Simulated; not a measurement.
Results at the PBE0-D4/def2-TZVP geometry: HOMO energy (PBE0/def2-TZVPP) -7.46 eV; HOMO–LUMO gap (ωB97M-V/def2-TZVPP) 10.76 eV; LUMO energy (B3LYP/def2-TZVPP) -1.12 eV.

Each molecule was computed in one conformer, which needn't be the lowest.

(1) Which molecule gave them?
A. `B[CH2][GeH2][NH2]`
B. `S=COC=S`
C. `B1COCO1`
D. `C#C[SiH2]C[SiH3]`

Answers

(1) A. The others give `C#C[SiH2]C[SiH3]`: -8.18, 11.96, -0.44; `S=COC=S`: -7.15, 8.56, -3.08; `B1COCO1`: -7.63, 11.68, -0.50.

B3LYP here is the variant with VWN-RPA as its local correlation; programs differ in this.

Wall times of runs on species here: PBE0-D4/def2-TZVP vibrational analysis (2 runs), 2.1 to 2.4 min each. They ran on 2 threads of AMD EPYC 7B13 or Intel Xeon Platinum 8488C. Shared hosts; development build.
